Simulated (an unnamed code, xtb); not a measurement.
# Relative energy of two isomers of C4H5F2NSi

We compare a, `F[SiH2]n1ccc(F)c1`, a singlet, with b, `N#C/C=C\C[SiH](F)F`, a singlet. Both are isolated molecules in the gas phase, relaxed with PBE-D3(BJ)/def2-SVP; each stands in its lowest conformer found.

a (Å):

```yaml
atoms:
  - { symbol: C, position_ang: [-1.7539, -0.7031, 2.5329] }
  - { symbol: C, position_ang: [-1.7836, 0.6388, 2.8705] }
  - { symbol: C, position_ang: [-0.8549, 1.2843, 1.9970] }
  - { symbol: C, position_ang: [-0.2876, 0.3425, 1.1568] }
  - { symbol: F, position_ang: [0.9079, -3.0775, 1.5906] }
  - { symbol: F, position_ang: [-0.5895, 2.5952, 1.9888] }
  - { symbol: N, position_ang: [-0.8497, -0.8937, 1.4893] }
  - { symbol: Si, position_ang: [-0.3855, -2.4538, 0.8090] }
  - { symbol: H, position_ang: [0.0093, -2.2219, -0.6111] }
  - { symbol: H, position_ang: [-1.5430, -3.3720, 1.0188] }
  - { symbol: H, position_ang: [-2.3117, -1.5488, 2.9506] }
  - { symbol: H, position_ang: [-2.3980, 1.1171, 3.6402] }
  - { symbol: H, position_ang: [0.4548, 0.4539, 0.3605] }
```

b (Å):

```yaml
atoms:
  - { symbol: C, position_ang: [-2.6142, 0.8329, 0.7743] }
  - { symbol: C, position_ang: [-1.9358, -0.3831, 1.0863] }
  - { symbol: C, position_ang: [-0.6089, -0.5636, 0.8479] }
  - { symbol: C, position_ang: [0.2942, 0.4234, 0.1921] }
  - { symbol: F, position_ang: [1.5647, 1.0186, -2.3014] }
  - { symbol: F, position_ang: [1.0196, -1.4965, -1.7818] }
  - { symbol: N, position_ang: [-3.1588, 1.8402, 0.5077] }
  - { symbol: Si, position_ang: [0.4547, 0.0266, -1.6413] }
  - { symbol: H, position_ang: [-2.5349, -1.1869, 1.5427] }
  - { symbol: H, position_ang: [-0.1757, -1.5432, 1.1103] }
  - { symbol: H, position_ang: [1.3178, 0.3954, 0.6214] }
  - { symbol: H, position_ang: [-0.0959, 1.4607, 0.2708] }
  - { symbol: H, position_ang: [-0.8213, 0.1353, -2.4018] }
```

Question: Which of the two would you expect CCSD(T)/def2-SVP electronic energies to favour?

Answer: Structure b; the calculation gives E(b) − E(a) = −1.299 eV.

How the difference moves with the method:

```
              level             geometry  E(b) − E(a) (eV)  departure from the last row (eV)  job, with rough time for the two
PBE-D3(BJ)/def2-SVP  PBE-D3(BJ)/def2-SVP              −0.738                            +0.561                optimisation, 59 s
        HF/def2-SVP  PBE-D3(BJ)/def2-SVP              −1.329                            −0.030           part of the CCSD(T) run
       MP2/def2-SVP  PBE-D3(BJ)/def2-SVP              −1.287                            +0.012           part of the CCSD(T) run
   CCSD(T)/def2-SVP  PBE-D3(BJ)/def2-SVP              −1.299                                                  single point, 59 s
```

As drawn, b has 1 C≡N, 2 C–C, 1 C=C, 1 C–Si, 1 F–Si, 1 C–H in place of 1 N–Si, 2 C∷N, 3 C∷C, 1 C–F, 1 Si–H (∷ is an aromatic bond). Structure a has a 5-membered ring (with an aromatic ring), b no ring.

None of the levels shown reverses the order. The largest departure from CCSD(T)/def2-SVP is that of PBE-D3(BJ)/def2-SVP, 0.561 eV. A small imaginary or near-zero mode remains, so no thermal terms are given. Levels run at GFN2-xTB geometries aren't shown. MP2 in a larger basis moves the difference by −0.159 eV, a step that isn't added because spin contamination makes open-shell MP2 unreliable in this search.

The correlated steps freeze 12 core orbitals. Run with the unnamed code, xtb 6.7.1; the last row on 4 threads of Arm Neoverse V1 on a shared host.

Wall time of the runs with 13 atoms in the input: unnamed code (10 runs), 0.2 to 41 s each. They ran on 4 threads of Arm Neoverse V1. The times give a sense of scale. The machines were shared, so the times are rough. The unnamed code was a development build.
